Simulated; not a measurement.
Numerical settings for neutral actinium, [Rn] 6d1 7s2. Method: scalar-relativistic Kohn-Sham, r2SCAN, spin-polarised, spherical densities, finite nucleus; open shells are filled with parallel spins first (spin-orbit coupling, left out, can overturn this in heavy ions); meta-GGA in the generalised Kohn-Sham scheme; Fermi nuclear charge, rms radius 5.6697 fm; computed with a radial shooting solver on a logarithmic mesh with Libxc functionals. The defaults (mesh step 0.008 in ln r, mesh end at 40 bohr or more with all orbitals vanishing there, Anderson mixing 0.5 over 9 steps, residual threshold near 1e-9 with the energy settled to 1e-9 hartree or 1e-11 of itself, here a cap of 70 iterations) give E = -25694.542 hartree and 6d at -2.433 eV in 11 iterations. Run on one thread of a shared host, so times are rough (Arm Neoverse N1): 0.38 s of CPU time, 0.38 s wall, 11 iterations on 2440 mesh points. Changes against that run (0 stands for a change within the tolerance of the run):

setting,iterations,converged,E (mhartree),e(6d) (meV),CPU (s)
mesh step in ln r 0.03,11,yes,+0.161,-0.0503,0.12
mesh step in ln r 0.005,12,yes,0,+0.0361,0.62
mesh step in ln r 0.12,4,no,diverged,-,0.03
mesh end (bohr) 12,11,yes,+0.556,+39.2,0.35
mesh end (bohr) 5,11,level above zero,+487,+5.73e+03,0.3
residual threshold 0.01,10,yes,0,+0.032,0.35
residual threshold 0.1,10,yes,0,+0.032,0.35
mixing 1,10,yes,0,+0.0265,0.36
"linear mixing, mixing 0.05",70,no,+43.6,-43.9,2
"linear mixing, mixing 0.2",62,yes,+0.00295,+0.128,1.6
mixing history 2,14,yes,+0.00157,+0.169,0.44
iteration cap 5,5,no,+4.96,+54.4,0.19

Settled on a wrong energy, with an occupied level pushed above zero by the early mesh end: mesh end (bohr) 5 (+0.487 hartree). Apart from these: no run marked as converged misses the energy by more than 1 mhartree. A mesh that ends early acts as a hard wall.
